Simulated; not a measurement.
Problem. Fr16+, 71 electrons, occupied as [Xe] 4f14 5d3. All-electron calculation, scalar-relativistic Kohn-Sham, BLYP, spin-polarised, spherical densities, finite nucleus; open shells are filled with parallel spins first (spin-orbit coupling, left out, can overturn this in heavy ions); Fermi nuclear charge, rms radius 5.6951 fm. Program: a radial shooting solver on a logarithmic mesh with Libxc functionals. Some entries of the table are withheld. Estimate them.

| orbital | occ. | eigenvalue (eV) | r(max) (bohr) |
|---|---|---|---|
| 1s up | 1 | -101639.7 | 0.008955 |
| 1s down | 1 | -101639.7 | 0.008955 |
| 2s up | 1 | -18858.62 | 0.05253 |
| 2s down | 1 | -18857.99 | 0.05253 |
| 2p up | 3 | -15999.69 | 0.04426 |
| 2p down | 3 | -15999.15 | 0.04426 |
| 3s up | 1 | -4888.557 | 0.1483 |
| 3s down | 1 | -4888.289 | 0.1483 |
| 3p up | 3 | -4082.277 | 0.1497 |
| 3p down | 3 | -4081.983 | 0.1497 |
| 3d up | 5 | -3320.924 | 0.1220 |
| 3d down | 5 | -3320.448 | 0.1221 |
| 4s up | 1 | -1416.623 | 0.3313 |
| 4s down | 1 | -1416.016 | 0.3313 |
| 4p up | 3 | -1151.918 | 0.3514 |
| 4p down | 3 | -1151.338 | 0.3514 |
| 4d up | 5 | -864.8508 | 0.3552 |
| 4d down | 5 | -864.1624 | 0.3553 |
| 4f up | 7 | -553.1882 | 0.3125 |
| 4f down | 7 | -552.3967 | 0.3125 |
| 5s up | 1 | -516.3938 | 0.6934 |
| 5s down | 1 | -512.9418 | 0.6914 |
| 5p up | 3 | -432.4477 | (1) |
| 5p down | 3 | -428.4859 | (2) |
| 5d up | 3 | -335.7861 | 0.8492 |
| 5d down | 0 | -331.6164 | 0.8473 |
| 6s up | 0 | (3) | 1.320 |
| 6s down | 0 | (4) | 1.327 |
| 6p up | 0 | (5) | 1.458 |
| 6p down | 0 | (6) | 1.469 |

Solution. 
(1) 5p up r(max) (bohr): 0.7615
(2) 5p down r(max) (bohr): 0.7593
(3) 6s up eigenvalue (eV): -261.0664
(4) 6s down eigenvalue (eV): -259.0521
(5) 6p up eigenvalue (eV): -228.2970
(6) 6p down eigenvalue (eV): -227.0427

The calculation behind this took 0.29 s of wall time on one thread (processor not recorded).
